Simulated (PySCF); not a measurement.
Order these species by their calculated properties.

Each SMILES stands for a single optimised conformer of the isolated species, non-relativistic unless stated. Electronic properties by PySCF.

The conformers computed, where there is a choice (atom-mapped SMILES and torsion angles):
- `[CH:1]#[C:2][SiH2:3][O:4][CH2:5][CH:6]([Cl:7])[Cl:8]`: C2–Si3–O4–C5 62°, Si3–O4–C5–C6 159°, O4–C5–C6–Cl7 -69°
- `[H]/[N:8]=[CH:7]\[C:2](=[CH2:1])[C:3]#[C:4][SiH2:5][CH3:6]`: C1–C2–C7–N8 180°
- `[CH3:1][CH2:2][SiH2:3][O:4][SiH2:5][SiH2:6][F:7]`: C1–C2–Si3–O4 179°, C2–Si3–O4–Si5 42°, Si3–O4–Si5–Si6 178°, O4–Si5–Si6–F7 -176°
- `[NH2:1][CH2:2][C:3]#[C:4][C:5]1=[CH:6][CH2:7][SiH2:8]1`: H–N1–C2–C3 -59°, H–N1–C2–C3 59°
- `[CH:1]#[C:2][C@H:3]1[SiH2:4][CH2:5][N:6]1[CH:7]=[CH2:8]`: C5–N6–C7–C8 -15°
- `[N:1]#[C:2][C@H:3]1[CH:4]=[C:5]([CH2:6][SiH3:7])[CH2:8]1`: C4–C5–C6–Si7 -99°

Question: Rank by HOMO energy, highest first (CAM-B3LYP/def2-SVPD at GFN2-xTB geometries).
A. `C#C[SiH2]OCC(Cl)Cl`
B. `NCC#CC1=CC[SiH2]1`
C. `Cc1ccnn1[SiH3]`
D. `[H]/N=C\C(=C)C#C[SiH2]C`
E. `CC[SiH2]O[SiH2][SiH2]F`

Answer: B (-7.86 eV), C (-8.18 eV), D (-8.64 eV), E (-9.38 eV), A (-9.89 eV).

Give the two extremes of that set in hartree.

`C#C[SiH2]OCC(Cl)Cl`: -0.364 Eh; `NCC#CC1=CC[SiH2]1`: -0.289 Eh.

Question: Rank by lowest singlet excitation, highest first (TDDFT CAM-B3LYP/def2-SVPD at GFN2-xTB geometries).
A. `CC[SiH2]O[SiH2][SiH2]F`
B. `NCC#CC1=CC[SiH2]1`
C. `C=C(/C=N\[H])C#C[SiH2]C`
D. `[SiH3]n1nccc1C`

Answer: D (6.49 eV), A (5.93 eV), B (5.00 eV), C (4.63 eV).

Question: Rank by smallest rotational constant, highest first (GFN2-xTB).
A. `C#C[C@H]1[SiH2]CN1C=C`
B. `c1c(n(nc1)[SiH3])C`
C. `[H]/N=C\C(=C)C#C[SiH2]C`
D. `N#C[C@H]1C=C(C[SiH3])C1`
E. `C[C@H]1[SiH2][Si@@H](Cl)[SiH2]1`
F. `CC[SiH2]O[SiH2][SiH2]F`

Answer: B (1.359 GHz), A (1.026 GHz), E (0.783 GHz), D (0.706 GHz), C (0.629 GHz), F (0.431 GHz).

By how much do the two ends of that ranking differ?

By 0.928 GHz, between `Cc1ccnn1[SiH3]` and `CC[SiH2]O[SiH2][SiH2]F`.

Question: Rank by lowest triplet excitation (Tamm–Dancoff), lowest first (TDA CAM-B3LYP/def2-SVPD at GFN2-xTB geometries).
A. `[H]/N=C\C(C#C[SiH2]C)=C`
B. `C#C[SiH2]OCC(Cl)Cl`
C. `CC[SiH2]O[SiH2][SiH2]F`
D. `NCC#CC1=CC[SiH2]1`
E. `Cc1ccnn1[SiH3]`

Answer: A (3.12 eV), D (3.39 eV), E (4.48 eV), B (5.02 eV), C (5.28 eV).

Give the two extremes of that set in kJ/mol.

`[H]/N=C\C(=C)C#C[SiH2]C`: 301 kJ/mol; `CC[SiH2]O[SiH2][SiH2]F`: 509 kJ/mol.

Question: Rank by HOMO–LUMO gap, highest first (CAM-B3LYP/def2-SVPD at GFN2-xTB geometries).
A. `C#C[SiH2]OCC(Cl)Cl`
B. `NCC#CC1=CC[SiH2]1`
C. `[H]/N=C\C(=C)C#C[SiH2]C`
D. `CC[SiH2]O[SiH2][SiH2]F`

Answer: A (10.19 eV), D (9.27 eV), B (8.20 eV), C (7.86 eV).

By how much do the two ends of that ranking differ?

By 2.33 eV, between `C#C[SiH2]OCC(Cl)Cl` and `[H]/N=C\C(=C)C#C[SiH2]C`.

Question: Rank by static isotropic polarisability, lowest first (CAM-B3LYP/def2-SVPD at GFN2-xTB geometries).
A. `C(O[SiH2]C#C)C(Cl)Cl`
B. `[H]/N=C\C(=C)C#C[SiH2]C`
C. `CC[SiH2]O[SiH2][SiH2]F`
D. `n1n(c(cc1)C)[SiH3]`

Answer: D (83.2 au), A (101.4 au), C (104.9 au), B (109.8 au).

Give the two extremes of that set as polarisability volumes in Å³.

`Cc1ccnn1[SiH3]`: 12.32 Å³; `[H]/N=C\C(=C)C#C[SiH2]C`: 16.27 Å³.

Cost: 8 timed runs behind this (inputs of 14 to 18 atoms) took 40 s to 2.5 min of wall time each (median 1.8 min), on one thread of various Arm Neoverse and Intel Xeon processors. Of these: TDDFT B3LYP/def2-SVPD (15 atoms), 40 s; TDDFT CAM-B3LYP/def2-SVPD (5 runs, 14 to 18 atoms), 70 s to 2.5 min each. Each time covers all that its run computed. The hosts were shared, so the times are rough.
